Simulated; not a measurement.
Abstraction of H: how K changes with temperature for C2H7FSi + AlBr2 ⇌ C2H6FSi + AlHBr2

Gas-phase species: C2H7FSi `CC[SiH2]F`, singlet; AlBr2 `[Br][Al][Br]`, doublet; C2H6FSi `[CH2]C[SiH2]F`, doublet; AlHBr2 `[Br][AlH][Br]`, singlet. A radical takes H: the energy is the difference in strength between the C–H bond broken and the Al–H bond made.

The electronic reaction energy at CCSD(T)/def2-TZVPP is +82.6 kJ/mol. Shapes: PBE0-D4/def2-TZVP. Flexible molecules stand in one conformer, not always the lowest. Programs: an electronic-structure code. Enthalpy and entropy come from rigid-rotor, harmonic-oscillator sums on unscaled PBE0-D4/def2-TZVP wavenumbers, ideal gases at 1 bar; R ln 2 is added for the mirror twin of the chiral shape of C2H7FSi. Symmetry numbers: C2H7FSi 1, AlBr2 2, C2H6FSi 1, AlHBr2 2. R = 8.3145 J/(mol K).

| T (K) | ΔH (kJ/mol) | ΔS (J/(mol K)) |
| --- | --- | --- |
| 600 | +68.7 | +7.9 |
| 800 | +70.8 | +10.9 |
| 1000 | ? | ? |

Work out ln K at 600 and 800 K, and from these estimate it at 1000 K.


1. 600 K: ΔG = +68.7 − 600 × (+7.9)/1000 = +64.0 kJ/mol; ln K = −ΔG/RT = -12.83.
2. 800 K: ΔG = +70.8 − 800 × (+10.9)/1000 = +62.1 kJ/mol; ln K = −ΔG/RT = -9.34.
3. Slope against 1000/T: (-9.34 − (-12.83))/(1.2500 − 1.6667) = -8.38, that is −ΔH/R with ΔH near +70 kJ/mol.
4. 1000 K: ln K = -12.83 + (-8.38) × (1.0000 − 1.6667) = -7.24.

The full sums give ΔH = +72.5 kJ/mol, ΔS = +12.8 J/(mol K), ΔG = +59.7 kJ/mol and ln K = -7.18 at 1000 K, so the line is off by -0.06 in ln K; without rounding the miss is -0.06, from the change of ΔH with temperature. The reactants are favoured over this whole range. An error of 10 kJ/mol in the energy moves ln K by 1.2 at 1000 K. Soft modes are treated as harmonic, which can err either way at these temperatures; the lowest are those of C2H7FSi (86 cm⁻¹), AlBr2 (95 cm⁻¹), C2H6FSi (104 cm⁻¹), AlHBr2 (106 cm⁻¹). Other conformers aren't counted. Other reactions of these species are left aside. Open shells run unrestricted. Relativity is left out for Br. Outer-core shells of Br are correlated, in sets that cover them unevenly.

Wall time of the runs with 3 to 11 atoms in the input: CCSD(T)/def2-TZVPP single point (4 runs), 7.5 s to 7 min each on 2 to 4 threads, plus one NVIDIA H100 GPU for one of the runs; PBE0-D4/def2-TZVP vibrational analysis (4 runs), 30 s to 2.8 min each on 2 to 4 threads, plus one NVIDIA H100 GPU for one of the runs. They ran on 2 to 4 threads of AMD EPYC 7R13 or Arm Neoverse N1 (where recorded), plus one NVIDIA H100 GPU for 2 of the runs. Each time covers all that its run computed. Some hosts and some GPUs were shared, so the times are rough. The program was a development build.
